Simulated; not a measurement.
CF3 (SMILES F[C](F)F), doublet, at a GFN2-xTB geometry, with bond 1-2 at 1.5 times its length.

Input for the program:
Input:
```yaml
crystal:
  periodic: [false, false, false]
  atoms:
    - {symbol: F, position_ang: [-0.92502013, 1.65917254, -0.23967132]}
    - {symbol: C, position_ang: [-0.00906407, -0.00843182, 0.30888598]}
    - {symbol: F, position_ang: [-0.64050898, -1.08653107, -0.11720652]}
    - {symbol: F, position_ang: [1.26625314, -0.01115214, -0.03189858]}
basis:
  gaussian:
    orbitals: def2-SV_P_.json
hamiltonian:
  xc: b3lyp
magnetization: {spin_polarized: true, initial_magnetization: 1}
scf: {lower_state_search: standard}
```
The basis file holds def2-SV(P) in the JSON format of the Basis Set Exchange.

Q: What does this run give for the total energy, number of basis functions?

A: 
| Item | Value |
|---|---|
| total energy | -337.203215 Ha |
| number of basis functions | 56 |
